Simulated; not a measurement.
Reactions of ClF₂HOTi (`[OH][Ti]([F])([F])[Cl]`).

Calculated with an electronic-structure code (gas phase, PBE0-D4/def2-TZVP geometries, no zero-point term in ΔE). CCSD(T)/CBS adds triple-zeta CCSD(T) − MP2 to the extrapolated MP2 energy (def2 sets, frozen cores). This one scheme is used for every species. Functionals use def2-TZVPP. B3LYP here is the variant with VWN-RPA as its local correlation; programs differ in this. For Br, Se, Ti outer-core shells are correlated without core-valence functions, which leaves a few kJ/mol of doubt a bond. Scalar relativity is left out up to krypton. Each species was taken in one conformer, which may not be the lowest.

```
                                                          reaction  B2PLYP (kcal/mol)  B3LYP-D4 (kcal/mol)  CCSD/CBS(def2) (kcal/mol)  PBE0-D4 (kcal/mol)  CCSD(T)/CBS(def2) (kcal/mol)
 `[OH][Ti]([F])([F])[Cl]` + H₂Se → `[F][Ti]([F])([Cl])[SeH]` + H₂O                6.8                  7.6                        7.9                 6.4                           5.7
  `[OH][Ti]([F])([F])[Cl]` + HCl → `[OH][Ti]([F])([Cl])[Cl]` + H–F                4.6                  5.1                        4.0                 4.1                           2.7
  `[OH][Ti]([F])([F])[Cl]` + NH₃ → `[NH2][Ti]([F])([F])[Cl]` + H₂O               12.9                 12.5                       11.1                12.0                          10.9
   `[OH][Ti]([F])([F])[Cl]` + H₂S → `[OH][Ti]([F])([F])[SH]` + HCl               13.7                 13.6                       13.8                13.1                          13.1
 `[OH][Ti]([F])([F])[Cl]` + CH₃OH → `C[O][Ti]([OH])([F])[F]` + HCl                1.3                  1.1                        0.9                 2.6                           1.2
   `[OH][Ti]([F])([F])[Cl]` + HBr → `[F][Ti]([F])([Cl])[Br]` + H₂O               -4.7                 -3.8                       -3.7                -4.8                          -5.3
 `[OH][Ti]([F])([F])[Cl]` + H₂Se → `[OH][Ti]([F])([F])[SeH]` + HCl               11.6                 11.9                       11.7                11.4                          10.9
`[OH][Ti]([F])([F])[Cl]` + H₂Se → `[OH][Ti]([F])([Cl])[SeH]` + H–F               15.3                 16.2                       14.8                14.8                          12.5
  `[OH][Ti]([F])([F])[Cl]` + H₂S → `[OH][Ti]([F])([SH])[Cl]` + H–F               17.5                 18.0                       17.1                16.5                          14.9
 `[OH][Ti]([F])([F])[Cl]` + CH₃SH → `C[S][Ti]([F])([F])[Cl]` + H₂O                7.5                  7.4                        8.3                 6.5                           5.6
```

Largest T1 diagnostic: 0.025, for `[OH][Ti]([F])([SH])[Cl]`, so its coupled-cluster energy is less sure.

Wall-clock times of runs on species here (2 to 10 atoms): PBE0-D4/def2-TZVPP single point (20 runs), 0.15 to 7.5 s each on 2 to 4 threads, plus one NVIDIA H100 GPU for 2 of the runs; B3LYP-D4/def2-TZVPP single point (20 runs), 0.25 to 12 s each on 2 to 4 threads, plus one NVIDIA H100 GPU for 2 of the runs; CCSD(T)/def2-TZVPP single point (20 runs), 0.25 s to 5.1 min each on 2 to 4 threads, plus one NVIDIA H100 GPU for 6 of the runs; PBE0-D4/def2-TZVP vibrational analysis (15 runs), 0.8 s to 2.2 min each on 2 to 4 threads, plus one NVIDIA H100 GPU for one of the runs; PBE0-D4/def2-TZVP relaxation (20 runs), 0.6 to 49 s each on 2 to 4 threads, plus one NVIDIA H100 GPU for 6 of the runs. They ran on various AMD EPYC, Arm Neoverse and Intel Xeon processors (where recorded). Some hosts and some GPUs were shared, and the program was a development build.
